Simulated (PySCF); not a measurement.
Constitutional and geometric isomers with formula C3H5N. Isolated molecules, 0 K electronic values unless said otherwise. One relaxed conformer stands for each flexible species; it need not be the lowest. Strings in code marks are SMILES.

The four lowest singlet excitations (Tamm–Dancoff). The numbers are results of PBE-D3(BJ)/def2-TZVP // PBE0-D4/def2-TZVP (PySCF), not measurements. Excitations are Tamm–Dancoff values on a coarser integration grid. The basis has no diffuse functions, so Rydberg states are missing or too high.

```json
[
 {"state": "S1", "energy (eV)": "4.24", "wavelength (nm)": "292", "oscillator strength": "0.011"},
 {"state": "S2", "energy (eV)": "5.92", "wavelength (nm)": "209", "oscillator strength": "0.008"},
 {"state": "S3", "energy (eV)": "6.55", "wavelength (nm)": "189", "oscillator strength": "0.001"},
 {"state": "S4", "energy (eV)": "6.80", "wavelength (nm)": "182", "oscillator strength": "0.024"}
]
```

Task: Identify which member gives these states.
A) `NC1C=C1`
B) `C#CCN`
C) `C=CN=C` (C–C–N–C torsion 180°)
D) `C=C=NC`

Result: A, `NC1C=C1`
